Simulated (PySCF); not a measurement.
## From computed data to an observable: oscillator strength and radiative lifetime

B(H)3(OMe2) (C2H9BO), SMILES B.COC (of its parts, which are bonded in the computed structure), neutral, multiplicity 1.

Geometry optimised at r2SCAN-D4/def2-SVP. The structure was generated by enumeration; whether it is a known compound was not checked.

TDA-CAM-B3LYP/def2-SVPD (PySCF 2.14.0) puts the first singlet state with f over 0.02 at 7.55 eV (vertical), with the transition dipole (0.138, -0.482, 0.000) in atomic units.

Task: Find the oscillator strength, the wavelength and the radiative lifetime that this transition would have in vacuum if emission retraced absorption.

Result: 
|μ|² = 0.2514 au, so |μ| = 1.27 D. ΔE = 7.55/27.211 = 0.2775 hartree. f = (2/3) ΔE |μ|² = 0.046 (the program prints 0.046).
λ = 1239.84/7.55 = 164 nm; ν = 60895 cm⁻¹.
Einstein's coefficient A = 0.6670 ν² f s⁻¹ (ν in cm⁻¹) = 1.2e8 s⁻¹, so τ = 1/A = 8.7 ns. This state is S1. The figure is the radiative limit of this one transition; relaxation, internal conversion, crossing to triplets and a medium change what is measured.
